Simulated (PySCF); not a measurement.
Delta-SCF ions had no search for a lower state. Excitations are Tamm–Dancoff values on a coarser integration grid. The basis has no diffuse functions, so Rydberg states are missing or too high.

# B5H8N5, start 2 (charge 0, multiplicity 1)

Method: PBE-D3(BJ)/def2-TZVP // PBE0-D3(BJ)/def2-SVP run with PySCF 2.14.0.

HOMO: -6.35 eV
dipole moment: 1.53 D
LUMO: -1.06 eV
HOMO–LUMO gap: 5.29 eV
S1 excitation (TDA): 5.60 eV
S1 oscillator strength: 0.033
brightest of the four lowest singlets (TDA): 6.13 eV
T1 excitation (TDA): 5.08 eV
S1–T1 gap (TDA): 0.51 eV
vertical ionisation energy (Delta-SCF): 8.91 eV
total energy: -402.9012 Ha
cost: roughly 20 core-minutes

```xyz
18

B     -2.5032    -0.7442     0.0028
N     -2.4691     0.6840     0.0001
B     -1.2557     1.4274    -0.0021
N     -0.0014     0.7165    -0.0014
B      1.2502     1.4321    -0.0037
N      2.4665     0.6933    -0.0028
B      2.5060    -0.7348     0.0002
N      1.2625    -1.4231     0.0023
B      0.0014    -0.7374     0.0015
N     -1.2571    -1.4278     0.0036
H     -3.5509    -1.3490     0.0045
H     -3.3437     1.1915    -0.0005
H     -1.2777     2.6359    -0.0045
H      1.2677     2.6407    -0.0064
H      3.3391     1.2042    -0.0044
H      3.5560    -1.3355     0.0009
H      1.2775    -2.4346     0.0044
H     -1.2683    -2.4394     0.0055
```
